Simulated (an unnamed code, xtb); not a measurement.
**Isomers of C4H11O2P in order of energy**

4 gas-phase structures of C4H11O2P, from a drawn sample of its isomers (lower ones may exist). Each was relaxed with GFN2-xTB; where two conformers were screened, the lower at r2SCAN-D4/def2-SVP is listed:

A. `CCC[P@](C)(=O)O`, a singlet
B. `CCP(=O)(O)CC`, a singlet
C. `CC(C)[P@](C)(=O)O`, a singlet
D. `C[P@H](=O)CCCO`, a singlet

**Question.** Estimate their order in r2SCAN-D4/def2-SVP energy at these geometries, lowest first.

**Answer.** Calculated order at r2SCAN-D4/def2-SVP: C (0.0), B (3.7), A (5.2), D (131.3) kJ/mol. Less than 1 kcal/mol parts C and B; B and A, so the order within those pairs means little.

Energies above the lowest of each column, in kJ/mol; the last columns are at B3LYP/def2-SVP geometries and were run for some of them only (a dash: not run or not comparable):

```
structure  GFN2-xTB  HF/STO-3G  r2SCAN-D4/def2-SVP  B3LYP/def2-SVP  CCSD(T)/def2-SVP + ΔMP2/def2-TZVPP
        C       0.0        3.6                 0.0             1.1                                 0.0
        B       8.1        1.4                 3.7             0.0                                 5.7
        A       6.9        0.0                 5.2             0.9                                 5.3
        D     105.4       81.1               131.3               –                                   –
```

CCSD(T)/def2-SVP + ΔMP2/def2-TZVPP puts C lowest of those it was run on; HF/STO-3G picks A. CCSD(T)/def2-SVP + ΔMP2/def2-TZVPP orders those it was run on as C (0.0), A (5.3), B (5.7) kJ/mol. Less than 1 kcal/mol parts A and B, so the order within that pair means little. Flexible structures stand in one conformer each, not always the lowest. Frequencies (GFN2-xTB) were run for A, B, C alone. ΔMP2 is the change of the MP2 energy from the smaller to the larger basis.

Over these structures GFN2-xTB departs from r2SCAN-D4/def2-SVP by 10.5 kJ/mol on average once a common shift is removed. The r2SCAN-D4/def2-SVP energy: about 0.9 s on a shared host (unnamed code).

Hardware used for the timed runs behind this: 4 threads of AMD EPYC 9R45 (Zen 5). The machines were shared, and the unnamed code was a development build.
